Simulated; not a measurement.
MnN octafluoroporphyrin (C20H4F8MnN5), relaxed as a triplet with UKS PBE-D4/def2-SVP, starting from the PBE-D4/def2-SVP geometry of the neutral singlet. Force threshold 0.03 eV/Å.

Single mean-field runs in def2-SVP are fitted with def2-universal-jkfit. At PBE-D4/def2-SVP a singlet of charge 0 lies 1.18 eV below the triplet, each at its own geometry.

Start:

Cartesian coordinates in Å:
```
F 3.389 -4.266 0.356
C 3.038 -2.987 0.266
C 3.830 -1.868 0.246
F 5.155 -1.773 0.311
C 2.942 -0.732 0.149
C 3.389 0.583 0.107
C 2.531 1.674 0.046
N 1.152 1.629 0.002
C 0.736 2.944 -0.052
C -0.579 3.390 -0.109
C -1.672 2.531 -0.101
N -1.628 1.153 -0.054
C -2.944 0.735 -0.064
C -3.391 -0.580 -0.030
C -2.533 -1.671 0.039
N -1.154 -1.627 0.066
C -0.738 -2.941 0.134
C 0.577 -3.387 0.181
C 1.669 -2.528 0.182
N 1.627 -1.150 0.121
C -1.877 -3.830 0.168
F -1.786 -5.154 0.253
C -2.996 -3.039 0.109
F -4.278 -3.391 0.121
C -3.834 1.874 -0.102
F -5.160 1.781 -0.101
C -3.041 2.992 -0.124
F -3.395 4.274 -0.151
C 1.874 3.835 -0.025
F 1.781 5.161 -0.047
C 2.992 3.044 0.036
F 4.272 3.399 0.090
H 4.471 0.769 0.137
H -0.764 4.472 -0.149
H -4.474 -0.765 -0.044
H 0.762 -4.469 0.234
Mn 0.009 -0.014 -0.355
N 0.049 -0.071 -1.846
```

(1) Estimate the energy that the relaxation releases and the steps that it takes.

(2) Does the start keep its bonding and symmetry?

(3) Predict the relaxed structure.

Results:

(1) 0.30 eV, in 12 steps; 58 s on 2 threads of AMD EPYC 7R13 on a shared host and a share (18 GiB) of an NVIDIA H100 80GB HBM3. The force fell under the threshold at step 5, but the optimiser went on. No frequencies were taken in this run, so the end may be a saddle point.

(2) By distances, no bond broke or formed. The bond that changes most is N12–Mn37, from 2.03 to 2.18 Å (atoms count from 1). Point group C4v at the start, Cs at the end, both within 0.05 Å.

(3) 
Cartesian coordinates in Å:
```
F 3.425 -4.282 0.376
C 3.062 -3.006 0.276
C 3.857 -1.884 0.255
F 5.182 -1.801 0.328
C 2.975 -0.743 0.150
C 3.403 0.585 0.115
C 2.553 1.691 0.053
N 1.176 1.656 0.007
C 0.742 2.964 -0.043
C -0.584 3.397 -0.096
C -1.698 2.553 -0.091
N -1.667 1.180 -0.045
C -2.973 0.753 -0.056
C -3.399 -0.577 -0.018
C -2.550 -1.683 0.047
N -1.171 -1.658 0.071
C -0.747 -2.967 0.143
C 0.580 -3.401 0.192
C 1.691 -2.556 0.185
N 1.665 -1.177 0.116
C -1.893 -3.850 0.179
F -1.815 -5.175 0.268
C -3.011 -3.054 0.120
F -4.292 -3.413 0.135
C -3.866 1.895 -0.097
F -5.194 1.811 -0.100
C -3.072 3.016 -0.119
F -3.434 4.296 -0.149
C 1.883 3.855 -0.014
F 1.797 5.183 -0.031
C 3.006 3.066 0.045
F 4.283 3.434 0.101
H 4.485 0.773 0.152
H -0.763 4.480 -0.131
H -4.481 -0.768 -0.029
H 0.762 -4.482 0.253
Mn 0.064 -0.055 -0.522
N 0.022 -0.055 -2.026
```
Bond lengths: 20 × C–C 1.37 to 1.45 Å; 8 × C–F 1.33 Å; 8 × C–N 1.37 to 1.38 Å; 5 × Mn–N 1.50 to 2.18 Å; 4 × C–H 1.10 Å.
